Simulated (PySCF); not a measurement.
Geometry (Å), X unknown:
```
atom      x      y      z
  C1   1.74  -1.00   0.80
  C2   0.61  -0.37   0.63
  C3  -0.53   0.27   0.45
  C4  -1.18   0.42  -0.87
  X5  -1.06   2.47  -1.61
  H6   1.77  -2.08   1.00
  H7   2.70  -0.47   0.74
  H8  -1.03   0.72   1.32
  H9  -0.71  -0.19  -1.65
 H10  -2.26   0.22  -0.83
```

Total charge 0, multiplicity 1, PBE0-D3(BJ)/def2-SVP geometry.

GIAO shieldings of the other atoms, PBE0, dyall-v2z on X and pcJ-1 elsewhere, two-component X2C with screened spin–orbit coupling, gas phase (PySCF).

```csv
atoms,spin-free (ppm),with spin–orbit (ppm)
C1,102.4,103.6
C2,-42.9,-41.4
C3,85.8,87.2
C4,153.4,185.7
H6/H7,26.19,26.26
H8,25.80,25.73
H9/H10,27.76,27.48
```

The difference holds spin–orbit coupling.

**Question.** What is X, and roughly what is its own shielding with spin–orbit coupling?

**Answer.** X is iodine (I); σ = 4936 ppm at X5. The compound is SMILES C=C=CCI, C₄H₅I.

Time and hardware: of two timed runs behind this (PBE0/pcJ-1 I:dyall-v2z NMR shielding; inputs of 10 atoms), the shorter needed 60 s of wall time and the longer 3.4 min, on one thread of Arm Neoverse V2. The hosts were shared with other jobs.
